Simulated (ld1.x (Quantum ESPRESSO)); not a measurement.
# Pseudopotential generation for germanium: RRKJ, LDA (PZ), fully relativistic.

```json
{"Element": "germanium (Ge)", "Generator": "ld1.x (Quantum ESPRESSO) 7.5", "Type": "norm-conserving RRKJ (Kleinman–Bylander form)", "Functional": "LDA (PZ)", "Relativity": "fully relativistic", "Frozen core": "[Ne]", "Valence charge": "22", "Reference configuration": "3s2 3p6 3d10 4s2 4p2", "Partial waves": "3s (bound): rc 1.00 bohr; 3p (bound): rc 1.00 bohr; 3d (bound): rc 0.95 bohr", "Local potential": "all-electron potential smoothed inside 0.80 bohr (lloc = -2)", "Core correction": "none", "rho0": "0.005"}
```

Open shells are filled in proportion to 2j + 1 (rel_dist='average').

Occupied shells without a wave of their own: 4p, 4s. They enter only through the test configuration that unscreens the potential.

All-electron outer shells of the reference configuration (LDA (PZ), scalar-relativistic, ld1.x):

| shell | level (eV) | outermost node (bohr) | outermost maximum (bohr) |
| --- | --- | --- | --- |
| 2s | -1369.45 | 0.06 | 0.18 |
| 2p | -1198.06 | – | 0.14 |
| 3s | -167.73 | 0.26 | 0.54 |
| 3p | -115.38 | 0.23 | 0.54 |
| 3d | -29.55 | – | 0.50 |
| 4s | -11.95 | 0.77 | 1.73 |
| 4p | -4.05 | 0.82 | 2.19 |

(1) Does the generator finish with these settings?

Answers

(1) No. ld1.x (Quantum ESPRESSO) 7.5 stopped with "run_pseudo: Errors in PS-KS equation": the pseudo-atom solver did not find the valence states with the expected number of nodes, which is the usual sign of a ghost state. Before that it printed "Warning: n=2, l=0 expected 1 nodes, found 2".

Time and hardware: the calculation behind this lasted 2.1 s of wall time on one thread (processor not recorded).
